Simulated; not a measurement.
Reactions of `CC[SiH]([SiH3])Cl`.

Isolated molecules relaxed with PBE0-D4/def2-TZVP; ΔE leaves out vibrations. CCSD(T)/CBS is the MP2 limit (def2-TZVPP, def2-QZVPP) plus CCSD(T) − MP2 in def2-TZVPP, frozen cores. This one scheme is used for every species. Double bonds are as drawn, so ΔE can hold a change between cis and trans. def2 core potentials past Kr. For Sn outer-core shells are correlated without core-valence functions, which leaves a few kJ/mol of doubt a bond. Each species was taken in one conformer, which may not be the lowest.

(1) Order these by ΔE at CCSD(T)/CBS, lowest first. (Estimate.)
A. `CC[SiH]([SiH3])Cl` → `[SiH3]Cl` + `CC[SiH]`
B. `CC[SiH]([SiH3])Cl` + `BOCO[SiH3]` → `BO[SiH]([SiH3])Cl` + `CCCO[SiH3]`
C. `CC[SiH]([SiH3])Cl` → `CC[Si]Cl` + SiH₄
D. `CC[SiH]([SiH3])Cl` + `[CH3][Sn]([OH])([Cl])[Cl]` → `CC[O][Sn]([CH3])([Cl])[Cl]` + `[SiH3][SiH2]Cl`
E. `CC[SiH]([SiH3])Cl` → `C[SiH](C)[SiH2]Cl`
F. `CC[SiH]([SiH3])Cl` + `C#CCCN` → `N[SiH]([SiH3])Cl` + `C#CCCCC`
G. `CC[SiH]([SiH3])Cl` + `CC/C=[CH]/[AlH2]` → `[AlH2][SiH]([SiH3])Cl` + `CC/C=C/CC`
H. `CC[SiH]([SiH3])Cl` + `CB(F)O[SiH3]` → `CC[SiH](F)[SiH3]` + `CB(Cl)O[SiH3]`

Largest T1 diagnostic: 0.013, for `BOCO[SiH3]`.

Answers

(1) B (-27.1 kcal/mol), F (-23.4 kcal/mol), E (-10.5 kcal/mol), H (+6.2 kcal/mol), G (+8.6 kcal/mol), D (+19.3 kcal/mol), C (+45.8 kcal/mol), A (+58.7 kcal/mol).

Wall times of runs on species here: PBE0-D4/def2-TZVP vibrational analysis (14 runs), 9 s to 4.4 min each. They ran on 2 to 4 threads of various AMD EPYC, Arm Neoverse and Intel Xeon processors (where recorded), plus one NVIDIA H100 GPU for 2 of the runs. Some shared hosts and GPUs; development build.
